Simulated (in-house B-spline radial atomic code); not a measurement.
Ionisation energies with and without relativity, with size and susceptibility from the Dirac run. Dirac energy differences include first-order Breit, QED and recoil terms. NIST's values go from ground level to ground level; the uncertainty of those that are theory runs from under 0.1 % in few-electron ions to several per cent in heavy many-electron ones. Computed with a radial B-spline atomic code at the basis-set limit: non-relativistic Hartree-Fock and Dirac-Hartree-Fock, averages of the configuration (point nuclei without relativity, finite nuclei with it).

For ions that NIST doesn't list, the configuration is carried over from the isoelectronic series.

| ion | configuration | configuration after | ionisation non-relativistic (eV) | ionisation Dirac Breit and QED (eV) | tabulated value (eV) | tabulated kind | radius at density 0.001 (bohr) | diamagnetic susceptibility (10⁻⁶ cm³/mol) |
| --- | --- | --- | --- | --- | --- | --- | --- | --- |
| C2+ | [He] 2s2 | [He] 2s1 | 45.78 | 45.80 | 47.88778 | measured | 2.805 | -3.6569 |
| N2+ | [He] 2s2 2p1 | [He] 2s2 | 47.17 | 47.16 | 47.4453 | semi-empirical | 2.674 | -3.9315 |
| Zn2+ | [Ar] 3d10 | [Ar] 3d9 | 37.48 | 37.15 | 39.7233 | measured | 2.785 | -11.669 |
| Nb2+ | [Kr] 4d3 | [Kr] 4d2 | 23.77 | 23.41 | 25.04 | semi-empirical | 3.622 | -24.513 |
| Xe2+ | [Kr] 4d10 5s2 5p4 | [Kr] 4d10 5s2 5p3 | 30.67 | 30.84 | 31.05 | semi-empirical | 3.886 | -34.281 |
| Lu2+ | [Xe] 4f14 6s1 | [Xe] 4f14 | 18.71 | 19.94 | 20.9594 | measured | 4.128 | -34.173 |
| W2+ | [Xe] 4f14 5d4 | [Xe] 4f14 5d3 | 24.90 | 23.97 | 26 | semi-empirical | 3.721 | -33.04 |
| Pb2+ | [Xe] 4f14 5d10 6s2 | [Xe] 4f14 5d10 6s1 | 26.10 | 29.78 | 31.9373 | measured | 3.728 | -36.468 |
| Rn2+ | [Xe] 4f14 5d10 6s2 6p4 | [Xe] 4f14 5d10 6s2 6p3 | 28.43 | 29.12 | 29.4 | semi-empirical | 4.033 | -44.591 |
| Cf2+ | [Rn] 5f10 | [Rn] 5f9 | 29.79 | 21.80 | 22.4 | semi-empirical | 3.554 | -42.427 |
| Fm2+ | [Rn] 5f12 | [Rn] 5f11 | 32.21 | 23.38 | 23.2 | semi-empirical | 3.479 | -41.255 |
| Bh2+ | [Rn] 5f14 6d4 7s1 | [Rn] 5f14 6d4 | 19.69 | 25.18 | 26.7 | semi-empirical | 4.065 | -48.804 |
| Fl2+ | [Rn] 5f14 6d10 7s2 | [Rn] 5f14 6d10 7s1 | 23.68 | 33.60 | - | - | 3.719 | -49.193 |
| Ts2+ | [Rn] 5f14 6d10 7s2 7p3 | [Rn] 5f14 6d10 7s2 7p2 | 24.19 | 26.16 | - | - | 4.23 | -57.264 |

Cost: 56 timed runs behind this needed 0.02 to 3.3 s of wall time each (median 0.27 s), on one thread (processor not recorded).
